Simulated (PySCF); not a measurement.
**Nd(IV) with different ligands**

Computed with PySCF 2.14.0, PBE0, def2-SVP on the ligands, density fitting, scalar-relativistic core potentials, no spin-orbit coupling, vacuum. The metal has lcecp-2-SVP with ECP48. Each complex is relaxed within the symmetry of a template of the same shape. Distances are means of the shortest metal–ligand contacts, charges and spins Mulliken's; removal energies are rigid, with the ligand's formal charge and no counterpoise, so too large; for an anion taken off a cation in vacuum most of it is the attraction of opposite charges, and multiply charged cations can part far more cheaply with an electron moved from ligand to metal. lcecp potentials hold a fixed number of 4f electrons in the core, out of states, spins and gaps. Ligands: NC cyanide bound by N, NCS thiocyanate bound by N.

| complex | point group | M–first ligand (Å) | charge on M (e) | removal of one first-named ligand (eV) | strongest infrared band, degenerate modes summed (cm⁻¹) | unstable modes (below −25 cm⁻¹) |
| --- | --- | --- | --- | --- | --- | --- |
| [Nd(CN)2]2+ | C2v | 2.168 | 1.99 | 21.15 | 2185 | 0 |
| [NdBr2]2+ | C2v | 2.461 | 1.64 | 21.44 | 325 | 0 |

Question: Order these by the energy to remove one first-named ligand, lowest first.
A. [Nd(NC)2]2+
B. [Nd(OH)2]2+
C. [NdH2]2+
D. [Nd(NCS)2]2+
E. [NdCl2]2+

Answer: D (20.45), A (21.52), E (22.71), C (24.45), B (26.59).

Question: What else do they give?

Answer: 
```json
{"complex": "[NdH2]2+", "point group": "C2v", "M–first ligand (Å)": "1.851", "charge on M (e)": "1.93", "removal of one first-named ligand (eV)": "24.45", "strongest infrared band, degenerate modes summed (cm⁻¹)": "628", "unstable modes (below −25 cm⁻¹)": "0"}
{"complex": "[Nd(OH)2]2+", "point group": "C2v", "M–first ligand (Å)": "1.908", "charge on M (e)": "1.94", "removal of one first-named ligand (eV)": "26.59", "strongest infrared band, degenerate modes summed (cm⁻¹)": "–", "unstable modes (below −25 cm⁻¹)": "0"}
{"complex": "[Nd(NC)2]2+", "point group": "C2v", "M–first ligand (Å)": "2.027", "charge on M (e)": "2.02", "removal of one first-named ligand (eV)": "21.52", "strongest infrared band, degenerate modes summed (cm⁻¹)": "1848", "unstable modes (below −25 cm⁻¹)": "0"}
{"complex": "[Nd(NCS)2]2+", "point group": "C2v", "M–first ligand (Å)": "2.004", "charge on M (e)": "1.71", "removal of one first-named ligand (eV)": "20.45", "strongest infrared band, degenerate modes summed (cm⁻¹)": "1874", "unstable modes (below −25 cm⁻¹)": "0"}
{"complex": "[NdCl2]2+", "point group": "C2v", "M–first ligand (Å)": "2.317", "charge on M (e)": "1.74", "removal of one first-named ligand (eV)": "22.71", "strongest infrared band, degenerate modes summed (cm⁻¹)": "462", "unstable modes (below −25 cm⁻¹)": "0"}
```

One start shape was tried for each, so a minimum needn't be the lowest isomer. Oxidation states forced by the potential, rare, strongly oxidising or of another configuration in reality: [NdH2]2+, [Nd(CN)2]2+, [NdBr2]2+, [Nd(OH)2]2+, [Nd(NC)2]2+, [Nd(NCS)2]2+, [NdCl2]2+.

Cost: 28 timed runs behind this (inputs of 3 to 7 atoms) took 0.2 to 95 s of wall time each (median 11 s), on 2 threads of various AMD EPYC and Arm Neoverse processors. The hosts were shared with other jobs.
